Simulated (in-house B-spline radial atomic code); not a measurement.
U+: [Rn] (5f7/2)3 7s2 (an excited or competing configuration)

Computed with a radial B-spline atomic code at the basis-set limit: Dirac-Hartree-Fock, average of the jj configuration, Fermi nucleus of rms radius 5.8571 fm.

Effective charges: Z_r = [3n² - l(l+1)]/(2<r>) from the radius, Z_e = n√(-2ε) from the energy, and Slater's rules. Values are occupation-weighted means over j. An effective charge above Z reflects the relativistic contraction of the inner shells.

| shell | electrons | ε (eV) | <r> (bohr) | Z_r | Z_e | Slater |
| --- | --- | --- | --- | --- | --- | --- |
| 1s | 2 | -116450 | 0.01366 | 109.82 | 92.51 | 91.70 |
| 2s | 2 | -21944 | 0.05653 | 106.14 | 80.32 | 87.85 |
| 2p | 6 | -18580 | 0.05263 | 95.01 | 73.91 | 87.85 |
| 3s | 2 | -5629.6 | 0.147 | 91.81 | 61.02 | 80.75 |
| 3p | 6 | -4667.6 | 0.1505 | 83.08 | 55.57 | 80.75 |
| 3d | 10 | -3682.8 | 0.1385 | 75.84 | 49.36 | 70.85 |
| 4s | 2 | -1485.8 | 0.3198 | 75.04 | 41.80 | 64.25 |
| 4p | 6 | -1162.1 | 0.3418 | 67.30 | 36.97 | 64.25 |
| 4d | 10 | -790.52 | 0.357 | 58.82 | 30.49 | 52.85 |
| 4f | 14 | -414.94 | 0.3544 | 50.79 | 22.09 | 41.45 |
| 5s | 2 | -350.35 | 0.6719 | 55.81 | 25.37 | 34.35 |
| 5p | 6 | -246.27 | 0.7497 | 48.69 | 21.27 | 34.35 |
| 5d | 10 | -120.91 | 0.8868 | 38.90 | 14.91 | 20.85 |
| 6s | 2 | -65.717 | 1.491 | 36.22 | 13.19 | 11.70 |
| 6p | 6 | -37.228 | 1.802 | 29.41 | 9.92 | 11.70 |
| 5f | 3 | -16.353 | 1.429 | 22.04 | 5.48 | 13.30 |
| 7s | 2 | -11.378 | 3.873 | 18.98 | 6.40 | 3.85 |

The least bound orbital is 7s1/2 at -11.38 eV, and it is also the most diffuse (<r> = 3.873 bohr). The part-filled 5f shell lies below the filled 7s shell in orbital energy.

For the 1s electron the small component carries 12.7 % of the norm, the zero-frequency Breit interaction raises the level by 510.8 eV, self-energy by 350 eV, and vacuum polarisation lowers it by 87.19 eV.

Timing: the calculation behind this took 1.4 s of wall time on one thread (processor not recorded).
